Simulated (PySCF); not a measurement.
`N=C1[C@@H](F)CCC[C@@H]1F`, C6H9F2N

Cartesian coordinates in Å; atom numbers follow the order of the lines, from 1:
```xyz
18

N    -1.8823    1.2570    1.0716
C    -1.0721    0.7702    0.2499
C    -1.3213   -0.6050   -0.3176
F    -1.3639   -0.5301   -1.7000
C    -0.1825   -1.5393    0.0917
C     1.1584   -0.9657   -0.3639
C     1.3789    0.4291    0.2116
C     0.2391    1.3569   -0.2157
F     0.4222    2.6082    0.3397
H    -1.6267    2.1747    1.4336
H    -2.2999   -0.9729    0.0063
H    -0.3447   -2.5179   -0.3626
H    -0.2066   -1.6496    1.1768
H     1.9673   -1.6246   -0.0454
H     1.1714   -0.9163   -1.4548
H     2.3269    0.8459   -0.1323
H     1.4003    0.3905    1.3040
H     0.2267    1.4951   -1.3046
```

Computed, not measured: PySCF 2.14.0, TDDFT X3LYP/def2-SVPD circular dichroism and optical rotation, one conformer, gas phase. Geometry: GFN2-xTB.

States above about 7.5 eV (minus the energy of the highest occupied orbital) lie near or above the ionisation threshold and depend on the basis.

Stereocentres: C3 S, C8 S.

(1) What is the specific rotation at 633, 589.3, 546, 436, 405, 365, 355 nm?

Answers

(1) [α] in deg dm⁻¹ (g/mL)⁻¹:
```tsv
λ (nm)	origin-invariant length gauge	modified velocity gauge	length gauge (centre of mass)	isotropic polarisability (au)
633	+1.1	+8.0	-0.8	78.1
589.3	-0.4	+7.9	-2.7	78.3
546	-3.2	+7.1	-5.9	78.6
436	-27.4	-6.3	-31.8	79.8
405	-47.0	-19.2	-52.2	80.4
365	-98.9	-56.1	-105.6	81.4
355	-121.0	-72.3	-128.2	81.7
```

Where the gauges differ in sign the basis doesn't settle the rotation.

The first excitation lies at 5.13 eV (242 nm) with R = -6.3 × 10⁻⁴⁰ esu² cm² (velocity form).

Time and hardware: the PySCF run behind this (18 atoms in its input) took 48 s on 2 threads of Intel Xeon 6975P-C, with a peak memory of 1 GiB. The host was shared, so the time is rough.
